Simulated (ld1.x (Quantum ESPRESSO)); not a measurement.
Which change was made? (Po, TM)

| Quantity | Value |
| --- | --- |
| Element | polonium (Po) |
| Generator | ld1.x (Quantum ESPRESSO) 7.5 |
| Type | norm-conserving Troullier–Martins (Kleinman–Bylander form) |
| Functional | PBEsol |
| Relativity | scalar-relativistic |
| Frozen core | [Xe] 4f14 5d10 |
| Valence charge | 6 |
| Reference configuration | 6s2 6p3.5 (charge +0.5) |
| Partial waves | 6s (bound): rc 1.90 bohr; 6d channel at -0.1 Ry: rc 2.50 bohr; 6p (bound): rc 2.35 bohr |
| Local potential | the p channel |
| Core correction | none |

Cutoffs, loose and tight: the cutoffs (Ry, on a coarse ladder) from which the occupation-weighted sum of valence levels, in a spherical-Bessel basis at the reference potential, stays within 10 and 1 mRy of its value at 400 Ry. They do not see the model core or the augmentation charge, which bear on the density cutoff. Test errors are all-electron minus pseudo excitation energies from the reference, over the configurations 6s2 6p4; 6s2 6p3; 6s2 6p2; 6s1 6p5; 6s0 6p6; 6s2 6p0; 6s2 6p4.3; variants that change the core or the reference have their own tests.

The base gives: outcome: generated; cutoff, loose: 30 Ry; cutoff, tight: 50 Ry; bound ghosts: none; largest test error (meV): -64.

Q: After one change the result is: outcome: generated; cutoff, loose: 30 Ry; cutoff, tight: 50 Ry; bound ghosts: d; largest test error (meV): -93. Which change was it?
A. reference 6s2 6p4
B. type RRKJ; local potential the s channel; rho0 0.01
C. type PAW; waves now 6s (bound): rcut 1.65, rcutus 1.90 bohr; 6s channel at 2.25 Ry: rcut 1.65, rcutus 1.90 bohr; 6p (bound): rcut 2.05, rcutus 2.35 bohr; 6p channel at 0.5 Ry: rcut 2.05, rcutus 2.35 bohr; 6d channel at -0.1 Ry: rcut 2.15, rcutus 2.50 bohr; 6d channel at 0.85 Ry: rcut 2.15, rcutus 2.50 bohr; local potential all-electron potential smoothed inside 1.90 bohr (lloc = -1); core correction a·sin(br)/r model core, default radius (ld1.x builds one for every PAW set, though the input has nlcc=.false.); augmentation GAUSS, radius 1.50 bohr
D. all radii scaled by about 1.18 (s 2.24, p 2.76, d 2.94 bohr)

A: A. The others give: type RRKJ; local potential the s channel; rho0 0.01 → outcome: failed: compute_phi: phi has nodes before r_c | all radii scaled by about 1.18 (s 2.24, p 2.76, d 2.94 bohr) → outcome: generated; cutoff, loose: 25 Ry; cutoff, tight: 40 Ry; bound ghosts: none; largest test error (meV): -78 | type PAW; waves now 6s (bound): rcut 1.65, rcutus 1.90 bohr; 6s channel at 2.25 Ry: rcut 1.65, rcutus 1.90 bohr; 6p (bound): rcut 2.05, rcutus 2.35 bohr; 6p channel at 0.5 Ry: rcut 2.05, rcutus 2.35 bohr; 6d channel at -0.1 Ry: rcut 2.15, rcutus 2.50 bohr; 6d channel at 0.85 Ry: rcut 2.15, rcutus 2.50 bohr; local potential all-electron potential smoothed inside 1.90 bohr (lloc = -1); core correction a·sin(br)/r model core, default radius (ld1.x builds one for every PAW set, though the input has nlcc=.false.); augmentation GAUSS, radius 1.50 bohr → outcome: failed: new_paw_hamiltonian: negative rho.

Time and hardware: 5 timed runs behind this (2 unconverged or failed) lasted 0.14 to 6.8 s of wall time each (median 4.2 s), on one thread (processor not recorded).
